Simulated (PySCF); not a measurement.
Predicted microwave data (PBE0-D3(BJ)/def2-SVP geometry optimisation, gas phase (PySCF)) for one isomer of C6H14OSi:

| Property | Result |
| --- | --- |
| Rotational constants | A = 2404, B = 1087, C = 994.0 MHz |
| Dipole components | \|μa\| = 0.85 D, \|μb\| = 0.07 D, \|μc\| = 0.05 D |
| Inertial defect | -166.71 u·Å² |
| κ | -0.87 |

Task: Which candidate fits, each taken in the one conformer that was computed?
A. `[CH2:1]=[C:2]([CH3:3])[O:4][Si:5]([CH3:6])([CH3:7])[CH3:8]` with C1–C2–O4–Si5 4°
B. `[CH2:1]=[C:2]([O:3][SiH3:4])[C:5]([CH3:6])([CH3:7])[CH3:8]` with C1–C2–O3–Si4 -1°
C. `[CH3:1][O:2][C@@H:3]1[CH2:4][CH2:5][C@@H:6]([CH3:7])[SiH2:8]1` with C1–O2–C3–C4 -70°, O2–C3–C4–C5 -159°, C3–C4–C5–C6 52°, C4–C5–C6–C7 -167°, C5–C6–Si8–C3 15°

Result: A. It is C=C(C)O[Si](C)(C)C, an asymmetric top. The candidates at the same level (rigid rotor, commonest isotopes):

```tsv
SMILES	A (MHz)	B (MHz)	C (MHz)	μa (D)	μb (D)	μc (D)	Δ (u·Å²)	point group	rotor
CO[C@@H]1CC[C@@H](C)[SiH2]1	3705	1002	838.3	0.09	1.48	0.50	-37.75	C1	asymmetric top
C=C(O[SiH3])C(C)(C)C	2959	1025	923.1	0.14	0.09	0.00	-116.64	Cs	near-prolate asymmetric top
C=C(C)O[Si](C)(C)C	2404	1087	994.0	0.85	0.07	0.05	-166.71	near Cs	asymmetric top
```

`CO[C@@H]1CC[C@@H](C)[SiH2]1` has A 54 % too high; `C=C(O[SiH3])C(C)(C)C` has A 23 % too high. No structure here is proved a minimum.

Run times: 3 timed runs behind this (PBE0-D3(BJ)/def2-SVP geometry optimisation; inputs of 22 atoms) needed 88 s to 3.4 min of wall time each, on one thread of Arm Neoverse N1 or Arm Neoverse V1 (where recorded). Some hosts were shared, so the times are rough.
